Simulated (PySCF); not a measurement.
```xyz
4
charge 0 multiplicity 1, angstrom
At    0.0000    0.0000    0.0000
Br    2.6908    0.0000    0.0000
Br   -1.3454    2.3303    0.0000
Br   -1.3454   -2.3303    0.0000
```

These are results of PySCF, PBE0, basis At def2-SVP with ECP60, Br def2-SVP (scalar-relativistic core potentials, no spin–orbit coupling, density fitting), not measurements.

This geometry of AtBr₃ is a stationary point at this level.

Q: What is the point group?

A: D3h.

Q: Is it a minimum?

A: Yes: all harmonic wavenumbers are real, though the softest, 31 cm⁻¹, leaves little margin.

Q: Which band is strongest in the infrared?

A: 205 cm⁻¹ (e'), 90 km/mol.

Q: What are the dipole moment and the gap between the highest occupied and lowest empty levels?

A: 0.00 D and 3.53 eV.

This need not be the most stable arrangement of these atoms. No spin–orbit coupling is included, which matters more the heavier the element.

Timing: the PySCF run behind this (4 atoms in its input) took 28 s (wall time) on 4 threads (processor not recorded).
